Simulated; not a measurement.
Correlation energies from several functionals, in hartree. Species: Fr [Rn] 7s1; Yb2+ [Xe] 4f14; Mg2+ [Ne]. Method: non-relativistic Kohn-Sham, exchange-only LDA, spin-polarised, spherical densities, point nucleus; computed with a radial shooting solver on a logarithmic mesh with Libxc functionals. Every spin shell is full or empty, so the densities are truly spherical. Functionals are evaluated on that one density, not self-consistently.

PW92: Fr -9.0752; Yb2+ -7.0446; Mg2+ -0.81651
PZ: Fr -9.0858; Yb2+ -7.0479; Mg2+ -0.81353
Wigner: Fr -4.6653; Yb2+ -3.6929; Mg2+ -0.52787
Chachiyo: Fr -8.9786; Yb2+ -6.9642; Mg2+ -0.80116
PBE: Fr -5.3646; Yb2+ -4.0921; Mg2+ -0.37285
LYP: Fr -4.7026; Yb2+ -3.6912; Mg2+ -0.41129
P86: Fr -6.0332; Yb2+ -4.6035; Mg2+ -0.41675
OP (B88): Fr -4.6117; Yb2+ -3.6182; Mg2+ -0.41169
TPSS: Fr -5.3607; Yb2+ -4.0915; Mg2+ -0.37620
revTPSS: Fr -5.4064; Yb2+ -4.1272; Mg2+ -0.38584
SCAN: Fr -5.3977; Yb2+ -4.1495; Mg2+ -0.36443
r2SCAN: Fr -5.4181; Yb2+ -4.1664; Mg2+ -0.36742
B95: Fr -6.6718; Yb2+ -5.0809; Mg2+ -0.43373
Tao-Mo: Fr -5.2454; Yb2+ -3.9956; Mg2+ -0.33668

Timing: 3 timed runs behind this needed 0.08 to 0.26 s of wall time each, on one thread (processor not recorded).
